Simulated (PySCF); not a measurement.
## Substituent effects on chemical shifts

Parent skeleton `[SiH3:1][NH:2][GeH3:3]`; one hydrogen on atom 3 is replaced by X. Hydrogens on one atom are averaged.

PySCF calculation with structure optimised with PBE0-D3(BJ)/def2-SVP and shielding tensors at PBE0/pcSseg-1 (GIAO); non-relativistic, one conformer, gas phase, rapidly exchanging positions averaged.

δ = σ(ref) − σ, references computed at the same level: $^{29}$Si, $^{1}$H vs TMS; NH3 for $^{15}$N; GeMe4 for $^{73}$Ge.

Parent (X = H): Si1 -46.7, N2 -11.4, Ge3 -125.0, H(Si1) 4.75, H(Ge3) 4.78 ppm. Effects are Δδ = δ(X) − δ(H), positive for deshielding.

**Question.** Give Δδ (ppm) for X = CHO, 2-furyl, NHCHO.

**Answer.** 
```tsv
X	SMILES	Si1	N2	Ge3	H(Si1)	H(Ge3)
CHO	O=[CH][GeH2][NH][SiH3]	-5.3	-11.2	-8.1	-0.03	+0.30
2-furyl	[SiH3][NH][GeH2][c]1ccco1	-4.6	+9.7	+19.2	-0.19	+0.30
NHCHO	O=C[NH][GeH2][NH][SiH3]	-3.4	+26.8	+61.9	-0.01	+0.35
```

**Question.** Which position responds most, and to which substituents?

**Answer.** Ge3: from -8.1 ppm with CHO to +61.9 ppm with NHCHO.

Experimental scales use liquid or dissolved standards, which lie at an offset from isolated NH3 (liquid NH3: subtract about 20 ppm).

Time and hardware: 4 timed runs behind this (PBE0/pcSseg-1 NMR shielding; inputs of 10 to 17 atoms) needed 8.4 to 40 s of wall time each, on one thread of various Arm Neoverse processors (where recorded). Some hosts were shared with other jobs, which can slow a run.
